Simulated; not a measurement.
Two isomers of C2H7ClSi: A = `C[SiH2]CCl`, B = `CC([SiH3])Cl`.

Program: an electronic-structure code. Geometries: PBE0-D4/def2-TZVP. ΔE: electronic, gas phase. CCSD(T)/CBS adds triple-zeta CCSD(T) − MP2 to the extrapolated MP2 energy (def2 sets, frozen cores). Functionals use def2-TZVPP. One conformer a species, not always the lowest.

Which is lower in electronic energy at CCSD(T)/CBS, and by how much? (Estimate.)

The calculation gave: A, by 9.4 kcal/mol.

Give E(B) − E(A) in kcal/mol with CCSD/def2-TZVPP, BLYP-D4, ωB97M-V, r2SCAN-D4, HF/def2-TZVPP, PBE-D4, PBE0-D4. (An estimate is asked.)

Computed: CCSD/def2-TZVPP 9.3, BLYP-D4 9.3, ωB97M-V 10.0, r2SCAN-D4 10.1, HF/def2-TZVPP 9.5, PBE-D4 9.6, PBE0-D4 9.8. None reverses the order clearly.

Does the order hold for the free energy at 298.15 K (harmonic terms from PBE0-D4)? (Estimate.)

The calculation gave: Yes: G(B) − G(A) = +9.3 kcal/mol, for one conformer each.

Largest T1 diagnostic: 0.010.

Leaving LDA and LC-ωPBE aside and taking each functional with its dispersion term where it has one, the values, not all of them listed here, spread over 1.2 kcal/mol, from revPBE-D4 to B97M-V. LDA lies −1.2 kcal/mol from PBE without D4. At CCSD(T), def2-SVP lies −3.6 kcal/mol from the extrapolated value and def2-TZVPP −0.3 kcal/mol.

Wall times of runs on species here (11 atoms): BLYP-D4/def2-TZVPP single point (2 runs), 1.6 to 2 s each; PBE0-D4/def2-TZVP vibrational analysis (2 runs), 95 s to 2.2 min each. They ran on 4 threads of Arm Neoverse V1 or Arm Neoverse V2. The hosts were shared with other jobs. The program was a development build.
